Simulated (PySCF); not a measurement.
A made-up structure of CH2OSSi, closed shell:

O1  (-0.636, -2.092, 0.532)
C2  (-0.443, -0.988, 0.164)
Si3  (0.432, 0.623, -0.009)
S4  (-1.421, 0.146, -0.931)
H5  (1.638, 0.724, -0.862)
H6  (-0.262, -2.965, 0.731)
(Å)

It is relaxed with PBE-D4/def2-SVP and then PBE0-D4/def2-TZVP (PySCF 2.14 with density fitting (its default auxiliary sets; JK sets also for MP2 and CCSD(T))). Atoms count as bonded within 1.22 times the sum of their covalent radii (H–H: 0.88 Å). The end point is not checked to be a true minimum.

Problem. Does its bonding change? (A judgement: the text doesn't fix the answer.)

Solution. Computed: No: no bond forms or breaks.

Where it ends: The first stage lowers the energy by 2.24 eV in 18 steps. It ends as CH₂OSSi ([OH][C]1[SiH][S]1):
O1  (-0.815, -2.102, 0.252)
C2  (-0.509, -0.852, 0.036)
Si3  (0.683, 0.577, 0.283)
S4  (-1.448, 0.235, -0.776)
H5  (1.509, 0.112, -0.917)
H6  (-0.094, -2.527, 0.736)
(Å)

Labels in which every atom is bracketed show which atoms are joined, not bond orders.

For scale, one of the runs: PBE0-D4/def2-TZVP relaxation, 148 basis functions, launched by `OMP_NUM_THREADS=2 python run.py`. The run took 76 s on 2 CPU threads of an Intel Xeon Platinum 8259CL (shared host), with 1.4 GiB of host memory at its peak.
